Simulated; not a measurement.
```yaml
crystal:
  periodic: [false, false, false]
  atoms:
    - {symbol: O, position_ang: [0.428219, 2.216749, -0.961827]}
    - {symbol: Al, position_ang: [0.148971, 1.386879, 0.372952]}
    - {symbol: C, position_ang: [0.732184, -0.504235, 0.574646]}
    - {symbol: Ge, position_ang: [-0.530280, -1.585094, -0.390066]}
    - {symbol: H, position_ang: [0.216928, 3.212107, -1.067049]}
    - {symbol: H, position_ang: [-0.592185, 2.215284, 1.699671]}
    - {symbol: H, position_ang: [1.723581, -0.485584, -0.052809]}
    - {symbol: H, position_ang: [0.952355, -0.684077, 1.404989]}
    - {symbol: H, position_ang: [-2.023319, -1.412574, 0.344243]}
    - {symbol: H, position_ang: [-0.822583, -1.351676, -1.794612]}
    - {symbol: H, position_ang: [-0.152012, -3.094049, -0.134584]}
basis:
  gaussian: {orbitals: def2-TZVPPP, final_grid: {core_spheres: 20, valence_spheres: 16, degree: 47}}
hamiltonian: {xc: {name: PBE0-DH}}
accuracy: high
output: {forces: true}
```

```sh
$ dft run in.yaml --threads 4 --pin off --events-out ev --progress --plain --max-ram 10444MiB
```

(1) How does the program answer? (An estimate is asked.)

Results:

(1) The program gave: The program refused the input.
```
Error: <dir> can't be read: No such file or directory (os error 2)
```
